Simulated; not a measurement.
`CCB(F)Cl` + `C#CCC#N` → `N#CB(F)Cl` + `C#CCCC` at 600 K and 1 bar (formal exchange of groups at a B–C bond).

Gas-phase electronic energies from the program, PBE0-D4/def2-TZVP geometries. CCSD(T)/CBS adds triple-zeta CCSD(T) − MP2 to the extrapolated MP2 energy (def2 sets, frozen cores). This one scheme is used for every species. Each species was taken in one conformer, which may not be the lowest.

| species | CCSD(T)/CBS energy (Eh) | H − E (kJ/mol) | S (J/(mol·K)) |
| --- | --- | --- | --- |
| `CCB(F)Cl` | -663.59538 | 247.5 | 416.5 |
| `C#CCC#N` | -208.62231 | 191.6 | 367.0 |
| `N#CB(F)Cl` | -677.20405 | 83.2 | 362.9 |
| `C#CCCC` | -195.01798 | 357.3 | 412.0 |

H − E and S are ideal-gas, rigid-rotor, harmonic terms from PBE0-D4/def2-TZVP, for one conformer and one mirror image of each species. 1 Eh = 2625.50 kJ/mol, R = 8.31446 J/(mol·K).

Question: By hand: ΔE, ΔH, ΔS and ΔG.

Answer: ΔE = (-677.20405) + (-195.01798) − (-663.59538) − (-208.62231) = -0.00434 Eh = -11.4 kJ/mol. Δ(H − E) = 83.2 + 357.3 − 247.5 − 191.6 = 1.4, so ΔH = -10.0 kJ/mol. ΔS = 362.9 + 412.0 − 416.5 − 367.0 = -8.6 J/(mol·K). ΔG = -10.0 − 600 × (-8.6)/1000 = -4.8 kJ/mol.

Question: By hand: the equilibrium constant, and the temperature at which ΔG would vanish if ΔH and ΔS stayed fixed.

Answer: log₁₀ K = −ΔG/(RT ln 10) = 0.4. ΔG = 0 at ΔH/ΔS = 1163 K, though so small a ΔS makes that figure unsure.

TΔS isn't small against ΔH here. The sign of ΔG lies within the doubt. A doubt of 5 kJ/mol in ΔE shifts log₁₀ K by 0.4 here. Other conformers and mirror images would add mixing entropy, several J/(mol·K) or more a flexible species. Modes under 60 cm⁻¹, often nearly free rotors, make the harmonic entropy too high. These are equilibria of isolated gas molecules and say nothing of rates. Largest T1 diagnostic: 0.014 (customary marks: 0.02 for closed shells, 0.045 for open ones).

Wall-clock times of runs on species here (5 to 13 atoms): PBE0-D4/def2-TZVP relaxation (4 runs), 18 to 23 s each; PBE0-D4/def2-TZVP vibrational analysis (4 runs), 48 s to 2.6 min each. They ran on 2 to 4 threads of various AMD EPYC and Arm Neoverse processors (where recorded). Some hosts were shared with other jobs. The program was a development build.
